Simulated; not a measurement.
Results of a calculation; reference values are marked as such.
How relativity changes the ionisation of the astatine ion At2+ ([Hg] 6p3) to At3+ ([Hg] 6p2). Spin-unpolarised spherical Kohn-Sham, PBE, point nucleus unless stated (finite: rms radius 5.5391 fm), a radial shooting solver on a logarithmic mesh with Libxc functionals. A level marked "c x" has the speed of light scaled by that factor and shares open shells by 2j + 1; other Dirac levels either fill j = l - 1/2 first or share by 2j + 1.

level                               E(At2+) (hartree)  E(At3+) (hartree)  IE (eV)   HOMO  <r> HOMO (bohr)
non-rel.                                  -21269.5867        -21268.5841   27.282     6p            2.418
scalar-rel.                               -22866.8535        -22865.8383   27.627     6p            2.355
scalar-rel., finite nucleus               -22858.8643        -22857.8489   27.631     6p            2.355
Dirac, 2j+1 shares                        -22926.5493        -22925.5242   27.894  6p3/2            2.429
Dirac, low j first                        -22926.6871        -22925.7291   26.069  6p3/2            2.444
Dirac, 2j+1 shares, finite nucleus        -22918.4423        -22917.4171   27.897  6p3/2            2.429
Dirac, c x 1.5                            -21918.6312        -21917.6206   27.499  6p3/2            2.420
Dirac, c x 2                              -21620.9336        -21619.9268   27.396  6p3/2            2.419
Dirac, c x 100                            -21269.7209        -21268.7183   27.282  6p3/2            2.418

NIST Atomic Spectra Database: 26.58 eV (semi-empirical). The relativistic part of the total energy of At2+ is -1649 hartree (Dirac, 2j+1 shares, finite nucleus), 7.8 % of the non-relativistic value. Spin polarisation and multiplet splitting of open shells are left out at every level.

Beside tabulated values, note that relativity, absent from the non-relativistic runs, is large for the heavy elements, and spin-unpolarised runs miss the spin-polarisation part of the exchange energy of open shells, and scalar-relativistic runs lack spin-orbit coupling.

Run times: 18 timed runs behind this took 0.12 to 0.19 s of wall time each (median 0.17 s), on one thread (processor not recorded).
